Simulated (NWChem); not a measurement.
System: C2H3BO3; SMILES O1C=COB1O

```xyz
9

O     -0.0710    -2.0464     0.0000
B     -0.0251    -0.7001     0.0000
O      1.1242     0.0738     0.0000
C      0.6743     1.3702     0.0000
C     -0.6657     1.3837     0.0000
O     -1.1481     0.1028     0.0000
H      0.8049    -2.4434     0.0000
H      1.4065     2.1740     0.0000
H     -1.3783     2.2051     0.0000
```
Atoms are numbered in this order, from 1.

All runs: NWChem. Medium grid unless said otherwise, to which SCAN and Minnesota functionals are sensitive. Structure relaxed at the PBE0/def2-SVP level.

### Question
Estimate the computed values for M06-2X/def2-TZVP. Quantities: highest occupied level (eV); orbital gap (eV); dipole (D).

### Answer
```json
{
  "highest occupied level (eV)": "-7.93",
  "orbital gap (eV)": "9.16",
  "dipole (D)": "1.80"
}
```
